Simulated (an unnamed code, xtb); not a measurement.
One start relaxed at several levels (xtb for GFN2-xTB, else the unnamed code in def2-TZVP; the unnamed code runs restricted): Al2(mu-H)2(OH)4 (intended: bonds 1 Al–Al, 2 Al–H, 4 Al–O, 4 H–O, each hydride counted at its nearer Al only; bonds lost and formed are against this list), torsions set: O4-Al1-Al2-O9 = 120 deg. The twist pushes the two hydrides close together, so the start is strongly strained. PBE and PBE0 end in another isomer, with one H bridge and one OH bridge.

```xyz
12

Al    -0.0458     0.9349    -0.8643
Al    -0.0698    -0.8626     0.9420
H      0.4408    -0.8817    -0.6324
O      0.2701     2.4573    -0.3555
H      0.4402     3.3142     0.0045
O     -0.6376     0.4670    -2.3168
H     -0.9360     0.0794    -3.1232
H      1.1115    -0.1220    -0.3378
O     -1.4715    -1.6843     1.1303
H     -2.3171    -2.1048     1.1233
O      1.2133    -0.8360     1.9576
H      2.0021    -0.7616     2.4720
```
Charge 0, spin multiplicity 1.

Bonds are judged by distance (1.2 times the sum of covalent radii, 1.32 for bridging hydrogen, 1.5 where pieces are held stiffly; atoms across a flat four-ring of two O, N, S or halogen bridges, and doubly bridged s-block atoms, are not joined).

| level | first stationary point | lowering from it (kcal/mol) | final structure | point group | Al–Al bonds (Å) | Al–O bonds (Å) | Al–H bonds (Å) | lowest mode (cm⁻¹) | rough cost (core-s, shared machine) |
|---|---|---|---|---|---|---|---|---|---|
| GFN2-xTB | minimum | 0.0 | lost Al–Al; formed Al–O, Al–O (bonds: 2 Al–H, 6 Al–O, 4 H–O) | Cs | - | 1.643 to 1.835 | 1.510 | 69 | - |
| PBE | minimum | 0.0 | formed Al–O, Al–H (bonds: 1 Al–Al, 3 Al–H, 5 Al–O, 4 H–O) | C1 | 2.723 | 1.708 to 1.864 | 1.586 to 1.759 | 50 | 600 |
| PBE0 | minimum | 0.0 | formed Al–O, Al–H (bonds: 1 Al–Al, 3 Al–H, 5 Al–O, 4 H–O) | C1 | ? | ? | ? | 53 | 1000 |

Problem. Estimate the withheld PBE0 entries.

Solution. 
- PBE0, Al–Al bonds (Å): 2.700
- PBE0, Al–O bonds (Å): 1.690 to 1.842
- PBE0, Al–H bonds (Å): 1.577 to 1.749

GFN2-xTB: The intended structure (bonds 1 Al–Al, 2 Al–H, 4 Al–O, 4 H–O) lies 32.5 kcal/mol higher at this level.
